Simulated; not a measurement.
Task: Isoelectronic series with 16 electrons, each ion in its NIST ground configuration. Calculated with a radial shooting solver on a logarithmic mesh with Libxc functionals: scalar-relativistic Kohn-Sham, PBE, spin-polarised, spherical densities, finite nucleus; open shells are filled with parallel spins first (spin-orbit coupling, left out, can overturn this in heavy ions); Fermi nuclear charge, rms radius of each element as measured or else 0.836 A^(1/3) + 0.57 fm. Total energies (hartree) and mean radii <r> (bohr):

ion,configuration,E (hartree),3p down,3p up,3s down,3s up
S,[Ne] 3s2 3p4,-399.07678,2.119,2.043,1.702,1.690
Cr8+,[Ne] 3s2 3p4,-1028.24780,0.8322,0.8280,0.8175,0.8144
Ge16+,[Ne] 3s2 3p4,-1967.12736,0.5351,0.5336,0.5423,0.5409
Zr24+,[Ne] 3s2 3p4,-3224.40368,0.3949,0.3941,0.4048,0.4040
Cd32+,[Ne] 3s2 3p4,-4812.63934,0.3124,0.3119,0.3215,0.3210
Ba40+,[Ne] 3s2 3p4,-6748.6382,0.2578,0.2575,0.2652,0.2649
Gd48+,[Ne] 3s2 3p4,-9054.3393,0.2188,0.2186,0.2244,0.2242
Hg64+,[Ne] 3s2 3p4,-14898.2762,0.1667,0.1665,0.1683,0.1682
Ra72+,[Ne] 3s2 3p4,-18523.4353,0.1482,0.1481,0.1479,0.1479
Cm80+,[Ne] 3s2 3p4,-22702.0755,0.1330,0.1329,0.1307,0.1306
Rf88+,[Ne] 3s2 3p4,-27527.9145,0.1202,0.1202,0.1157,0.1157

Estimate the row of Hf56+ ([Ne] 3s2 3p4).

Result: E (hartree) -11758.3787; 3p down 0.1895; 3p up 0.1894; 3s down 0.1932; 3s up 0.1930.

Timing: 12 timed runs behind this took 0.12 to 0.14 s of wall time each (median 0.13 s), on one thread (processor not recorded).
